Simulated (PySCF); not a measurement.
Zero-point energy (kcal/mol) of eight halogen compounds: PBE-D3(BJ) beside PBE0-D3(BJ), computed with PySCF for isolated molecules in the bases named; differences from unrounded values. The eight are the first of their class met in an unordered collection, after screening for sound electronic states; none was chosen by its value. Each level has its own optimised geometry.

```csv
molecule,basis,PBE0-D3(BJ),PBE-D3(BJ),difference
"[(1R,2S)-2-fluorocyclopropyl]methanol (C4H7FO), SMILES OC[C@H]1C[C@@H]1F",def2-SVP,67.53,64.99,-2.54
"(Z)-1,2-difluoro-1-methoxyethene (C3H4F2O), SMILES CO/C(F)=C/F",def2-SVP,44.16,42.37,-1.79
"2,2-difluoro-4-methyl-1,3-dioxole (C4H4F2O2), SMILES CC1=COC(F)(F)O1",def2-SVP,51.38,49.22,-2.17
"C₄H₃FO₂, SMILES O=C1C=C(F)OC1",def2-SVP,42.39,40.63,-1.75
"1-(chloromethyl)-1-methylcyclopropane (C5H9Cl), SMILES CC1(CCl)CC1",def2-SVP,81.14,78.43,-2.71
"C4H7FO2, SMILES F[C@]1(C)[C@H](O)[C@@H]1O",def2-SVP,70.08,67.32,-2.76
"C5H4F2, SMILES FC1(F)C=CC=C1",def2-SVP,48.87,46.98,-1.89
"1-chloro-1-methylcyclopropane (C4H7Cl), SMILES C1C(C1)(C)Cl",def2-SVP,62.99,60.85,-2.14
```

PBE-D3(BJ) lies below PBE0-D3(BJ) in 8 and above it in 0 of the eight; the mean signed difference is -2.22 and the largest -2.76 kcal/mol.
